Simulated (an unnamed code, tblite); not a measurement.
Cost and result up the ladder for Mn(tmeda)(tfac)2 (C₁₆H₂₄F₆MnN₂O₄) (53 atoms). The state is a sextet with charge 0. Geometry: PBE-D4/def2-SVP.

```xyz
53

Mn    0.150   -0.050    0.172
N     1.196    1.016    1.950
C     1.842    2.234    1.437
C     0.194    1.363    2.969
C     2.177    0.039    2.459
C     2.874   -0.728    1.333
N     1.925   -1.495    0.507
C     1.415   -2.689    1.195
C     2.511   -1.866   -0.791
H     2.371    2.784    2.252
H     1.071    2.892    0.994
H     2.555    1.987    0.630
H     0.657    1.863    3.853
H    -0.340    0.448    3.286
H    -0.550    2.049    2.519
H     1.634   -0.670    3.117
H     2.947    0.536    3.099
H     3.659   -1.392    1.772
H     3.397   -0.018    0.662
H     2.235   -3.416    1.415
H     0.661   -3.179    0.552
H     0.907   -2.414    2.138
H     3.389   -2.545   -0.665
H     1.741   -2.380   -1.397
H     2.813   -0.953   -1.336
O    -1.205    1.527   -0.206
C    -1.413    2.003   -1.370
C    -2.809    2.492   -1.679
C    -0.426    2.049   -2.401
C     0.867    1.533   -2.250
C     1.866    1.670   -3.413
F     2.900    2.466   -3.043
F     1.325    2.196   -4.534
F     2.385    0.460   -3.735
O     1.366    0.947   -1.230
H    -3.301    2.845   -0.753
H    -3.396    1.634   -2.071
H    -2.822    3.287   -2.450
H    -0.696    2.491   -3.367
O    -1.178   -0.989    1.525
C    -2.379   -1.297    1.216
C    -3.390   -1.288    2.342
C    -2.812   -1.610   -0.102
C    -1.957   -1.590   -1.218
C    -2.578   -1.780   -2.616
F    -2.657   -0.575   -3.245
F    -3.830   -2.295   -2.579
F    -1.822   -2.588   -3.381
O    -0.705   -1.362   -1.238
H    -3.532   -0.241    2.687
H    -2.990   -1.857    3.206
H    -4.373   -1.701    2.049
H    -3.871   -1.844   -0.265
```

The unnamed code on 4 threads of AMD EPYC 7R13 on a shared host and a share (37 GiB) of an NVIDIA H100 80GB HBM3; xTB runs through tblite on one thread. Times are rough, summed over both states, and most runs start from the orbitals of an earlier one. CAM-B3LYP-D4/def2-TZVP serves as the yardstick here, not as an exact answer. The other state is a doublet at its own geometry.

The xTB rows come from tblite. Single mean-field runs in def2-TZVP are fitted with def2-universal-jkfit.

Run but left out: HF/STO-3G (sextet: ⟨S²⟩ 9.26, where a pure state has 8.75); HF/def2-SVP, HF/def2-TZVP, r2SCAN-D4/def2-TZVP, MP2/def2-SVP (doublet: ⟨S²⟩ 1.13 to 1.16, where a pure state has 0.75).

xTB has no spin-polarisation term.

```csv
level,functions,doublet − sextet (eV),difference from CAM-B3LYP-D4/def2-TZVP (eV),remarks
CAM-B3LYP-D4/def2-TZVP,1057,1.55,0.00,–
GFN2-xTB,145,-2.53,-4.08,–
GFN1-xTB,169,-3.09,-4.64,–
PBE0-D4/def2-TZVP,1057,1.69,0.13,spin-contaminated (⟨S²⟩ 0.96) (doublet)
PBE-D4/def2-TZVP (with forces),1057,0.04,-1.52,spin-contaminated (⟨S²⟩ 0.94) (doublet)
```

Q: Estimate how long each takes.

A: PBE-D4/def2-TZVP (with forces) 21 s; PBE0-D4/def2-TZVP 29 s; CAM-B3LYP-D4/def2-TZVP 46 s. On shared hardware such times vary by a factor of up to 3.

Wall-clock times with 53 atoms in the input: PBE-D4/def2-TZVP single point in the unnamed code (2 runs), 11 s each on one NVIDIA H100 GPU, with 4 threads; PBE0-D4/def2-TZVP single point in the unnamed code (2 runs), 10 to 19 s each on one NVIDIA H100 GPU, with 4 threads; CAM-B3LYP-D4/def2-TZVP single point in the unnamed code (2 runs), 15 to 31 s each on one NVIDIA H100 GPU, with 4 threads. They ran on 4 threads of AMD EPYC 7R13, plus one NVIDIA H100 GPU. The machines and some GPUs were shared, and the unnamed code was a development build.
